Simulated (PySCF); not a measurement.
**Exercise with solution: oscillator strength and radiative lifetime**

In(H)(OH)2(SH2) (H5InO2S), SMILES S.[OH][InH][OH] (of its parts, which are bonded in the computed structure), neutral, multiplicity 1.

Coordinates come from a B3LYP-D3(BJ)/def2-SVP optimisation. The structure was generated by enumeration; whether it is a known compound was not checked. The def2 effective core potentials stand for the cores of In; spin–orbit coupling is left out. Other conformers were not sampled.

TDA-PBE/def2-SVPD (PySCF 2.14.0) puts the first singlet state with f over 0.02 at 4.87 eV (vertical), with the transition dipole (0.570, -0.243, 0.000) in atomic units.

### Question
Find the oscillator strength, the wavelength and the radiative lifetime that this transition would have in vacuum if emission retraced absorption.

### Answer

|μ|² = 0.3839 au, so |μ| = 1.57 D. ΔE = 4.87/27.211 = 0.1790 hartree. f = (2/3) ΔE |μ|² = 0.046 (the program prints 0.046).
λ = 1239.84/4.87 = 255 nm; ν = 39279 cm⁻¹.
Einstein's coefficient A = 0.6670 ν² f s⁻¹ (ν in cm⁻¹) = 4.7e7 s⁻¹, so τ = 1/A = 21 ns. This state is S1. The figure is the radiative limit of this one transition; relaxation, internal conversion, crossing to triplets and a medium change what is measured.
